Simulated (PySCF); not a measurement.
Isomers of C5H10F3P, mass 158.047 u with the commonest isotopes. Level of theory: PBE0/pcSseg-1 in PySCF (dipole) on a GFN2-xTB geometry, gas phase. One conformer each, none proved a minimum here; rigid rotors.

Task: Order these by radius of gyration √(Σ m r²/M), smallest first.
A. `[CH3:1][CH2:2][P:3]([CH3:4])[CH2:5][C:6]([F:7])([F:8])[F:9]` with C1–C2–P3–C4 76°, C2–P3–C5–C6 171°
B. `[CH3:1][CH2:2][CH2:3][P:4]([CH3:5])[C:6]([F:7])([F:8])[F:9]` with C1–C2–C3–P4 58°, C2–C3–P4–C5 171°
C. `[CH3:1][CH2:2][PH:3][CH2:4][CH2:5][C:6]([F:7])([F:8])[F:9]` with C1–C2–P3–C4 -82°, C2–P3–C4–C5 177°, P3–C4–C5–C6 60°
D. `[CH3:1][P:2]([CH3:3])[CH2:4][CH2:5][C:6]([F:7])([F:8])[F:9]` with C1–P2–C4–C5 177°, P2–C4–C5–C6 177°

Result: B (2.074 Å), A (2.304 Å), C (2.394 Å), D (2.483 Å).

Task: Order these by rotational constant A, largest first.
A. `[CH3:1][CH2:2][P:3]([CH3:4])[CH2:5][C:6]([F:7])([F:8])[F:9]` with C1–C2–P3–C4 76°, C2–P3–C5–C6 171°
B. `[CH3:1][CH2:2][PH:3][CH2:4][CH2:5][C:6]([F:7])([F:8])[F:9]` with C1–C2–P3–C4 -82°, C2–P3–C4–C5 177°, P3–C4–C5–C6 60°
C. `[CH3:1][P:2]([CH3:3])[CH2:4][CH2:5][C:6]([F:7])([F:8])[F:9]` with C1–P2–C4–C5 177°, P2–C4–C5–C6 177°
D. `[CH3:1][CH2:2][CH2:3][P:4]([CH3:5])[C:6]([F:7])([F:8])[F:9]` with C1–C2–C3–P4 58°, C2–C3–P4–C5 171°

Result: B (3401 MHz), A (2849 MHz), C (2786 MHz), D (1859 MHz).

Task: Order these by out-of-plane moment Σ m c² = (Ia + Ib − Ic)/2, smallest first.
A. `[CH3:1][CH2:2][PH:3][CH2:4][CH2:5][C:6]([F:7])([F:8])[F:9]` with C1–C2–P3–C4 -82°, C2–P3–C4–C5 177°, P3–C4–C5–C6 60°
B. `[CH3:1][CH2:2][P:3]([CH3:4])[CH2:5][C:6]([F:7])([F:8])[F:9]` with C1–C2–P3–C4 76°, C2–P3–C5–C6 171°
C. `[CH3:1][CH2:2][CH2:3][P:4]([CH3:5])[C:6]([F:7])([F:8])[F:9]` with C1–C2–C3–P4 58°, C2–C3–P4–C5 171°
D. `[CH3:1][P:2]([CH3:3])[CH2:4][CH2:5][C:6]([F:7])([F:8])[F:9]` with C1–P2–C4–C5 177°, P2–C4–C5–C6 177°

Result: A (60.83 u·Å²), B (62.43 u·Å²), D (67.81 u·Å²), C (81.72 u·Å²).

| SMILES | point group | Ia (u·Å²) | Ib (u·Å²) | Ic (u·Å²) | κ | μa (D) | μb (D) | μc (D) |
| --- | --- | --- | --- | --- | --- | --- | --- | --- |
| CP(C)CCC(F)(F)F | C1 | 181.39 | 861.03 | 906.81 | -0.97 | 2.35 | 0.47 | 0.58 |
| CCCP(C)C(F)(F)F | C1 | 271.81 | 489.51 | 597.89 | -0.63 | 1.48 | 1.82 | 0.87 |
| CCP(C)CC(F)(F)F | C1 | 177.41 | 723.88 | 776.43 | -0.96 | 2.72 | 0.22 | 1.89 |
| CCPCCC(F)(F)F | C1 | 148.60 | 817.99 | 844.92 | -0.99 | 1.85 | 2.08 | 0.40 |

Timing: 4 timed runs behind this (PBE0/pcSseg-1 NMR shielding; inputs of 19 atoms) needed 33 to 59 s of wall time each, on one thread of various Arm Neoverse and Intel Xeon processors. The hosts were shared with other jobs.
